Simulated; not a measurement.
Problem. Valence configurations of the seaborgium ion Sg+ (all share [Rn]). Method: Dirac Kohn-Sham, PBE, spin-unpolarised, spherical densities, point nucleus; open shells fill j = l - 1/2 first; computed with a radial shooting solver on a logarithmic mesh with Libxc functionals. Order these by energy: 5f14 6d4 7s1; 5f13.5 6d3 7s2 7p0.5; 5f12 6d2 7s1 7p4; 5f12 6d3 7s1 7p3; 5f11.5 6d2.5 7s1 7p4; 5f14 6d3 7s2; 5f14 6d3 7s1 7p1; 5f13 6d3 7s2 7p1; 5f14 6d2 7s2 7p1; 5f14 6d5.

Solution. From the lowest, in eV above it: 5f14 6d3 7s2 0.000; 5f14 6d4 7s1 1.848; 5f14 6d2 7s2 7p1 4.358; 5f14 6d5 5.457; 5f14 6d3 7s1 7p1 5.545; 5f13.5 6d3 7s2 7p0.5 14.578; 5f13 6d3 7s2 7p1 30.970; 5f12 6d3 7s1 7p3 79.347; 5f12 6d2 7s1 7p4 92.550; 5f11.5 6d2.5 7s1 7p4 110.91. NIST lists [Rn] 5f14 6d3 7s2 as the ground configuration; this level of theory agrees among the configurations tried. The energies are those of spherical spin-averaged densities, not of single terms.

Timing: 10 timed runs behind this took 0.25 to 0.27 s of wall time each (median 0.26 s), on one thread (processor not recorded).
